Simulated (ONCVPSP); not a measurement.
**lutetium (Lu): ONCV pseudisation with PBE, fully relativistic reference atom.**

The input file (ONCVPSP 4.0.1):

```
# ATOM AND REFERENCE CONFIGURATION
# atsym  z   nc   nv     iexc    psfile
  Lu 71.00    9    5        4      upf
#
#   n    l    f
    1    0    2.00
    2    0    2.00
    2    1    6.00
    3    0    2.00
    3    1    6.00
    3    2   10.00
    4    0    2.00
    4    1    6.00
    4    2   10.00
    4    3   14.00
    5    0    2.00
    5    1    6.00
    5    2    1.50
    6    0    1.50
#
# PSEUDOPOTENTIAL AND OPTIMIZATION
# lmax
    3
#
#   l,   rc,      ep,       ncon, nbas, qcut
    0    2.05    0.00    4    7    5.00
    1    1.45    0.00    5   10    5.40
    2    3.20    0.00    4    9    5.70
    3    0.60    0.00    4    8   16.90
#
# LOCAL POTENTIAL
# lloc, lpopt,  rc(5),   dvloc0
    4    5    0.60    6.00
#
# VANDERBILT-KLEINMAN-BYLANDER PROJECTORs
# l, nproj, debl
    0    2    1.10
    1    1    2.10
    2    1    3.50
    3    2    1.40
#
# MODEL CORE CHARGE
# icmod, fcfact, rcfact
    0    0.00    0.00
#
# LOG DERIVATIVE ANALYSIS
# epsh1, epsh2, depsh
   -4.00    5.00    0.02
#
# OUTPUT GRID
# rlmax, drl
    6.00    0.01
#
# TEST CONFIGURATIONS
# ncnf
    4
# nvcnf
#   n    l    f
    5
    4    3   14.00
    5    0    2.00
    5    1    6.00
    5    2    1.00
    6    0    2.00
#
    5
    4    3   14.00
    5    0    2.00
    5    1    6.00
    5    2    1.00
    6    0    1.00
#
    5
    4    3   14.00
    5    0    2.00
    5    1    6.00
    5    2    1.00
    6    0    0.00
#
    5
    4    3   13.00
    5    0    2.00
    5    1    6.00
    5    2    0.00
    6    0    0.00
#
```

Command:

```bash
oncvpspr.x < Lu.dat > Lu.out
```

Output (shortened: citation, most of the input echo, consistency checks and plot data are left out):

```
ONCVPSP  (Optimized Norm-Conservinng Vanderbilt PSeudopotential)
relativistic version 4.0.1

#   n    l    f        energy (Ha)
    1    0    2.00    -2.3212362D+03
    2    0    2.00    -3.9485982D+02
    2    1    6.00    -3.3576384D+02    -3.7683559D+02
    3    0    2.00    -8.9465370D+01
    3    1    6.00    -7.2741396D+01    -8.1501937D+01
    3    2   10.00    -5.7331140D+01    -5.9243491D+01
    4    0    2.00    -1.7794616D+01
    4    1    6.00    -1.2560267D+01    -1.4553400D+01
    4    2   10.00    -6.8727363D+00    -7.2365846D+00
    4    3   14.00    -3.0827867D-01    -3.6420843D-01
    5    0    2.00    -2.2183518D+00
    5    1    6.00    -1.0733715D+00    -1.3251058D+00
    5    2    1.50    -5.1390571D-02    -6.2245604D-02
    6    0    1.50    -1.6622173D-01

Reference configufation results
  iterations    29
  all-electron total energy (Ha)   -1.45810339D+04

Begin loop to  construct optimized pseudo wave functions
and semi-local pseudopoentials for all angular momenta

Calculating optimized projector #   1

 for l=   0

    Fraction of norm inside rc  0.971939
    Optimizing pswf for qcut=   5.00 a_B^-1,  ecut=  12.51 Ha
    Residual kinetic energy error=  6.11D-05 Ha

    Energy error per electron        Cutoff
         Ha          eV             Ha
         0.01000     0.27211        3.88
         0.00100     0.02721        8.78
         0.00010     0.00272       11.90
         0.00001     0.00027       28.11

Calculating optimized projector #   2

 for l=   0

    Fraction of norm inside rc  0.073520
    Optimizing pswf for qcut=   5.00 a_B^-1,  ecut=  12.51 Ha
    Residual kinetic energy error=  1.03D-04 Ha

    Energy error per electron        Cutoff
         Ha          eV             Ha
         0.01000     0.27211        3.18
         0.00100     0.02721        8.71
         0.00010     0.00272       12.55
         0.00001     0.00027       34.05

Calculating optimized projector #   1

 for l=   1

    Fraction of norm inside rc  0.570630
    Optimizing pswf for qcut=   5.41 a_B^-1,  ecut=  14.63 Ha
    Residual kinetic energy error=  8.89D-03 Ha

    Energy error per electron        Cutoff
         Ha          eV             Ha
         0.01000     0.27211       14.00
         0.00100     0.02721       94.70
         0.00010     0.00272      155.10
         0.00001     0.00027      170.88

Calculating optimized projector #   1

 for l=   1

    Fraction of norm inside rc  0.663777
    Optimizing pswf for qcut=   5.41 a_B^-1,  ecut=  14.63 Ha
    Residual kinetic energy error=  8.19D-03 Ha

    Energy error per electron        Cutoff
         Ha          eV             Ha
         0.01000     0.27211       12.94
         0.00100     0.02721      108.88
         0.00010     0.00272      156.84
         0.00001     0.00027      172.34

Calculating optimized projector #   1

 for l=   2

    Fraction of norm inside rc  0.611516
    Optimizing pswf for qcut=   5.69 a_B^-1,  ecut=  16.21 Ha
    Residual kinetic energy error=  2.47D-09 Ha

    Energy error per electron        Cutoff
         Ha          eV             Ha
         0.01000     0.27211        6.20
         0.00100     0.02721        8.51
         0.00010     0.00272       10.42
         0.00001     0.00027       12.03

Calculating optimized projector #   1

 for l=   2

    Fraction of norm inside rc  0.659083
    Optimizing pswf for qcut=   5.69 a_B^-1,  ecut=  16.21 Ha
    Residual kinetic energy error=  5.11D-09 Ha

    Energy error per electron        Cutoff
         Ha          eV             Ha
         0.01000     0.27211        6.45
         0.00100     0.02721        8.74
         0.00010     0.00272       10.61
         0.00001     0.00027       12.24

   Wellstate for l =  3  n =  5 kap= -4
     eigenvalue =   1.0917
     asymptotic potential =   1.5917
     half-point radius =  3.5305

Calculating optimized projector #   1

 for l=   3

    Fraction of norm inside rc  0.465330
    Optimizing pswf for qcut=  16.87 a_B^-1,  ecut= 142.37 Ha
    Residual kinetic energy error=  3.25D-01 Ha

    Energy error per electron        Cutoff
         Ha          eV             Ha
         0.01000     0.27211      697.46
         0.00100     0.02721      797.75
         0.00010     0.00272     1195.10

Calculating optimized projector #   2

 for l=   3

    Fraction of norm inside rc  0.026481
    Optimizing pswf for qcut=  16.87 a_B^-1,  ecut= 142.37 Ha
    Residual kinetic energy error=  2.01D-02 Ha

    Energy error per electron        Cutoff
         Ha          eV             Ha
         0.01000     0.27211      157.21
         0.00100     0.02721      805.38
         0.00010     0.00272      977.24
         0.00001     0.00027     1253.36

   Wellstate for l =  3  n =  5 kap=  3
     eigenvalue =   1.0358

Calculating optimized projector #   1

 for l=   3

    Fraction of norm inside rc  0.478574
    Optimizing pswf for qcut=  16.87 a_B^-1,  ecut= 142.37 Ha
    Residual kinetic energy error=  3.45D-01 Ha

    Energy error per electron        Cutoff
         Ha          eV             Ha
         0.01000     0.27211      701.13
         0.00100     0.02721      800.13
         0.00010     0.00272     1200.96

Calculating optimized projector #   2

 for l=   3

    Fraction of norm inside rc  0.025370
    Optimizing pswf for qcut=  16.87 a_B^-1,  ecut= 142.37 Ha
    Residual kinetic energy error=  2.01D-02 Ha

    Energy error per electron        Cutoff
         Ha          eV             Ha
         0.01000     0.27211      157.20
         0.00100     0.02721      801.68
         0.00010     0.00272      976.54
         0.00001     0.00027     1251.90

Construct Vanderbilt / Kleinmman-Bylander projectors

B matrix Hermiticity error, ll=  0  kap= -1
   1   2    2.0298D-04

  Orthonormal projector coefficients  3.1266E+01  1.4302E+00

B matrix Hermiticity error, ll=  3  kap= -4
   1   2    3.0019D-04

  Orthonormal projector coefficients -5.5134E+02 -2.9619E+01

B matrix Hermiticity error, ll=  3  kap=  3
   1   2    3.1116D-04

  Orthonormal projector coefficients -5.4225E+02 -2.9996E+01

 Orthonormal scalar projector coefficients, l =  1
  1.5444E+01  2.8678E-02

 Orthonormal spin-orbit projector coefficients, l =  1
 -1.4856E+00  5.9627E-01

 Orthonormal scalar projector coefficients, l =  2
  8.1124E+00  1.0654E-03

 Orthonormal spin-orbit projector coefficients, l =  2
 -2.2405E-01  2.5716E-02

 Orthonormal scalar projector coefficients, l =  3
 -5.4743E+02 -2.9780E+01 -1.0629E-02 -1.0900E-05

 Orthonormal spin-orbit projector coefficients, l =  3
 -3.2013E+00  5.9830E-01  1.1310E-01 -9.6876E-04

Pseudoatom total energy -273.237698

Diagnostic tests using Vanderbilt-Kleinman-Bylander pseudopotentials
  relativistic with J = L +/- 1/2 projectors

   l  kap   rcore       rmatch      e in        delta e    norm test   slope test

   0  -1   2.0599804   2.1225259  -2.2183518   0.0000016   1.0001736   1.0001608
   0  -1   2.0599804   2.1225259  -0.1662217   0.0000014   1.0000242   1.0000196

   1  -2   1.4560631   1.5002724  -1.0733715  -0.0000187   0.9999969   1.0000336
   1   1   1.4560631   1.5002724  -1.3251058  -0.0000036   0.9999991   1.0000020

   2  -3   3.2071086   3.3044833  -0.0513906  -0.0000002   0.9999998   1.0000056
   2   2   3.2071086   3.3044833  -0.0622456   0.0000003   1.0000011   0.9999947

   3  -4   0.6007296   0.6189691  -0.3082787   0.0001654   1.0004781   1.0005750
   3   3   0.6007296   0.6189691  -0.3642084   0.0018149   1.0006627   0.9995656
   3  -4   0.6007296   0.6189691   1.0917213   0.0001822   1.0010350   1.0010350
   3   3   0.6007296   0.6189691   1.0883153   0.0004454   1.0010738   1.0010738

Diagnostic tests using Vanderbilt-Kleinman-Bylander pseudopotentials
  relativistic with scalar and spin-orbit non-local projectors

   l  kap   rcore       rmatch      e in        delta e    norm test   slope test

   0  -1   2.0599804   2.1225259  -2.2183518   0.0000016   1.0001736   1.0001608
   0  -1   2.0599804   2.1225259  -0.1662217   0.0000014   1.0000242   1.0000196

   1  -2   1.4560631   1.5002724  -1.0733715  -0.0000187   0.9999969   1.0000336
   1   1   1.4560631   1.5002724  -1.3251058  -0.0000036   0.9999991   1.0000020

   2  -3   3.2071086   3.3044833  -0.0513906  -0.0001500   1.0001791   0.9978605
   2   2   3.2071086   3.3044833  -0.0622456  -0.0001737   1.0003106   0.9982107

   3  -4   0.6007296   0.6189691  -0.3082787   0.0003995   1.0005061   1.0008369
   3   3   0.6007296   0.6189691  -0.3642084   0.0014999   1.0006282   0.9992430
   3  -4   0.6007296   0.6189691   1.0917213   0.0006644   1.0010335   1.0010335
   3   3   0.6007296   0.6189691   1.0883153  -0.0001670   1.0010657   1.0010657

Ghost test for J = L + 1/2

 Testing for bound ghosts
   n   l    E NL Schr. Eq   E Basis Diag.   E Cutoff

       0                      -23.329296     45.00  WARNING - GHOST(-)
   1   0       -2.218350       -2.218285     45.00
   2   0       -0.166220       -0.137297     45.00

       1                      -13.276224    186.30  WARNING - GHOST(-)
   2   1       -1.073390       -1.072372    186.30

       2                       -0.908380     33.47  WARNING - GHOST(-)
   3   2       -0.051391       -0.049813     33.47

   4   3       -0.308113       -0.211022   1074.77

 Testing for highly-localized positive-energy ghosts
       l    <radius>/rc     E Basis Diag.   E Cutoff

       0        0.961336        3.825158     45.00  WARNING - GHOST(+)

Ghost test for J = L - 1/2

 Testing for bound ghosts
   n   l    E NL Schr. Eq   E Basis Diag.   E Cutoff

       0                      -23.329296     45.00  WARNING - GHOST(-)
   1   0       -2.218350       -2.218285     45.00
   2   0       -0.166220       -0.137297     45.00

       1                      -11.442995    186.30  WARNING - GHOST(-)
   2   1       -1.325109       -1.324733    186.30

       2                       -0.486998     33.47  WARNING - GHOST(-)
   3   2       -0.062245       -0.061141     33.47

   4   3       -0.362393       -0.272351   1074.77

 Testing for highly-localized positive-energy ghosts
       l    <radius>/rc     E Basis Diag.   E Cutoff

       0        0.961336        3.825158     45.00  WARNING - GHOST(+)

Test configuration 0

   n   l kap    f        eae           eps        diff
   1   0  -1  2.0000-2321.23623389
   2   0  -1  2.0000 -394.85982170
   2   1  -2  4.0000 -335.76384118
   2   1   1  2.0000 -376.83558991
   3   0  -1  2.0000  -89.46537040
   3   1  -2  4.0000  -72.74139570
   3   1   1  2.0000  -81.50193673
   3   2  -3  6.0000  -57.33114008
   3   2   2  4.0000  -59.24349086
   4   0  -1  2.0000  -17.79461593
   4   1  -2  4.0000  -12.56026717
   4   1   1  2.0000  -14.55340000
   4   2  -3  6.0000   -6.87273626
   4   2   2  4.0000   -7.23658461
   4   3  -4  8.0000   -0.30827867   -0.30811323    1.65E-04
   4   3   3  6.0000   -0.36420843   -0.36239348    1.81E-03
   5   0  -1  2.0000   -2.21835182   -2.21835024    1.58E-06
   5   1  -2  4.0000   -1.07337146   -1.07339015   -1.87E-05
   5   1   1  2.0000   -1.32510584   -1.32510947   -3.64E-06
   5   2  -3  0.9000   -0.05139057   -0.05139077   -2.04E-07
   5   2   2  0.6000   -0.06224560   -0.06224529    3.17E-07
   6   0  -1  1.5000   -0.16622173   -0.16622035    1.37E-06

    Total energies and differences
      AE_ref= -1.45810339E+04  AE_tst= -1.45810339E+04  dif=  0.00E+00
      PS_ref= -2.73237698E+02  PS_tst= -2.73237698E+02  dif=  1.31E-12
      PSP excitation error= -1.31E-12

Test configuration 1

   n   l kap    f        eae           eps        diff
   1   0  -1  2.0000-2321.25399568
   2   0  -1  2.0000 -394.87894584
   2   1  -2  4.0000 -335.78294855
   2   1   1  2.0000 -376.85462257
   3   0  -1  2.0000  -89.48412913
   3   1  -2  4.0000  -72.76015320
   3   1   1  2.0000  -81.52070578
   3   2  -3  6.0000  -57.35001581
   3   2   2  4.0000  -59.26237787
   4   0  -1  2.0000  -17.81360906
   4   1  -2  4.0000  -12.57940568
   4   1   1  2.0000  -14.57243291
   4   2  -3  6.0000   -6.89208265
   4   2   2  4.0000   -7.25588505
   4   3  -4  8.0000   -0.32782712   -0.32598100    1.85E-03
   4   3   3  6.0000   -0.38376930   -0.38022901    3.54E-03
   5   0  -1  2.0000   -2.23886868   -2.23783396    1.03E-03
   5   1  -2  4.0000   -1.09183148   -1.09178582    4.57E-05
   5   1   1  2.0000   -1.34452092   -1.34433326    1.88E-04
   5   2  -3  0.6000   -0.05993264   -0.05992200    1.06E-05
   5   2   2  0.4000   -0.07158545   -0.07153985    4.56E-05
   6   0  -1  2.0000   -0.17126999   -0.17126972    2.67E-07

    Total energies and differences
      AE_ref= -1.45810339E+04  AE_tst= -1.45810882E+04  dif= -5.43E-02
      PS_ref= -2.73237698E+02  PS_tst= -2.73292043E+02  dif= -5.43E-02
      PSP excitation error=  2.00E-05

Test configuration 2

   n   l kap    f        eae           eps        diff
   1   0  -1  2.0000-2321.50221007
   2   0  -1  2.0000 -395.12561701
   2   1  -2  4.0000 -336.02966918
   2   1   1  2.0000 -377.10145659
   3   0  -1  2.0000  -89.73034922
   3   1  -2  4.0000  -73.00637440
   3   1   1  2.0000  -81.76695569
   3   2  -3  6.0000  -57.59622340
   3   2   2  4.0000  -59.50859386
   4   0  -1  2.0000  -18.05994270
   4   1  -2  4.0000  -12.82577308
   4   1   1  2.0000  -14.81877057
   4   2  -3  6.0000   -7.13841718
   4   2   2  4.0000   -7.50221694
   4   3  -4  8.0000   -0.57406465   -0.57378339    2.81E-04
   4   3   3  6.0000   -0.63002560   -0.62809121    1.93E-03
   5   0  -1  2.0000   -2.48543109   -2.48501516    4.16E-04
   5   1  -2  4.0000   -1.33837792   -1.33840843   -3.05E-05
   5   1   1  2.0000   -1.59118080   -1.59116003    2.08E-05
   5   2  -3  0.6000   -0.28352433   -0.28347388    5.04E-05
   5   2   2  0.4000   -0.29800785   -0.29792626    8.16E-05
   6   0  -1  1.0000   -0.37516151   -0.37519906   -3.76E-05

    Total energies and differences
      AE_ref= -1.45810339E+04  AE_tst= -1.45808174E+04  dif=  2.16E-01
      PS_ref= -2.73237698E+02  PS_tst= -2.73021266E+02  dif=  2.16E-01
      PSP excitation error=  4.60E-05

Test configuration 3

psatom_r: WARNING lschvkbb convergence error n,l,kap,iter=   3   2  -3

ea(ii),et,emin,emax -5.139077E-02 -5.652985E-02 -5.652985E-02 -5.652985E-02

psatom_r: WARNING lschvkbb convergence error n,l,kap,iter=   4   3  -4

ea(ii),et,emin,emax -3.150516E-01 -3.465568E-01 -3.465568E-01 -3.465568E-01

psatom_r: WARNING lschvkbb convergence error n,l,kap,iter=   1   0  -1

ea(ii),et,emin,emax -2.225100E+00 -2.002590E+00 -2.002590E+00 -2.002590E+00

psatom_r: WARNING lschvkbb convergence error n,l,kap,iter=   2   1  -2

ea(ii),et,emin,emax -1.079918E+00 -9.719260E-01 -9.719260E-01 -9.719260E-01

psatom_r: WARNING lschvkbb convergence error n,l,kap,iter=   3   2  -3

ea(ii),et,emin,emax -5.139077E-02 -5.652985E-02 -5.652985E-02 -5.652985E-02

psatom_r: WARNING lschvkbb convergence error n,l,kap,iter=   2   0  -1

ea(ii),et,emin,emax -1.708445E-01 -1.537600E-01 -1.537600E-01 -1.537600E-01
run_config_r: WARNING for fully non-local PS atom,
 WARNING no output for configuration 4

Test configuration 4

psatom_r: WARNING lschvkbb convergence error n,l,kap,iter=   3   2  -3

ea(ii),et,emin,emax -5.139077E-02 -5.652985E-02 -5.652985E-02 -5.652985E-02

psatom_r: WARNING lschvkbb convergence error n,l,kap,iter=   4   3  -4

ea(ii),et,emin,emax -3.316372E-01 -3.648010E-01 -3.648010E-01 -3.648010E-01

psatom_r: WARNING lschvkbb convergence error n,l,kap,iter=   1   0  -1

ea(ii),et,emin,emax -2.238600E+00 -2.014740E+00 -2.014740E+00 -2.014740E+00

psatom_r: WARNING lschvkbb convergence error n,l,kap,iter=   2   1  -2

ea(ii),et,emin,emax -1.091214E+00 -9.820930E-01 -9.820930E-01 -9.820930E-01

psatom_r: WARNING lschvkbb convergence error n,l,kap,iter=   3   2  -3

ea(ii),et,emin,emax -5.139077E-02 -5.652985E-02 -5.652985E-02 -5.652985E-02

psatom_r: WARNING lschvkbb convergence error n,l,kap,iter=   2   0  -1

ea(ii),et,emin,emax -1.766194E-01 -1.589574E-01 -1.589574E-01 -1.589574E-01
run_config_r: WARNING for fully non-local PS atom,
 WARNING no output for configuration 5
```

Note: ghosts flagged at negative energy: s at -634.8 eV, p3/2 at -361.3 eV, d5/2 at -24.7 eV, p1/2 at -311.4 eV, d3/2 at -13.3 eV; GHOST(+) flagged for s at 104.1 eV. A true bound ghost makes a file unfit for plane-wave use.

The run took about 6.7 s on one core of a shared server CPU.
